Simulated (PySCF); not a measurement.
C3H6GeO, SMILES [O](CC#C)[GeH3].

Coordinates come from a TPSSh-D3(BJ)/def2-SVP optimisation. The structure was generated by enumeration, and PubChem lists no compound with its InChIKey, so it may never have been made. One conformer was computed; it need not be the lowest.

Two levels are set side by side: PBE/def2-TZVP (PySCF) and PBE0/def2-TZVP (PySCF). Same geometry, gas phase. Differences are taken from unrounded values.

```
quantity                       PBE
---------------------------  -----
orbital gap (eV)              5.11
highest occupied level (eV)  -6.26
lowest empty level (eV)      -1.14
dipole moment (D)             1.38
mean polarisability (bohr³)   71.1
```

Task: These are the PBE values. What does PBE0 give? (The exact figures need the calculation; the answer reports its results.)

Result: 
```tsv
quantity	PBE0	PBE minus PBE0
orbital gap (eV)	7.37	-2.26
highest occupied level (eV)	-7.59	1.34
lowest empty level (eV)	-0.22	-0.93
dipole moment (D)	1.52	-0.14
mean polarisability (bohr³)	68.3	2.9
```

Without exact exchange PBE keeps part of each electron's self-repulsion, which lifts occupied levels and narrows the gap. PBE's more diffuse valence density responds more strongly to a field. Differences between two approximate levels are no errors against the true value.

Rough cost on one machine, each run with all the roots and properties that it gave: PBE0 against PBE within a factor of 2.
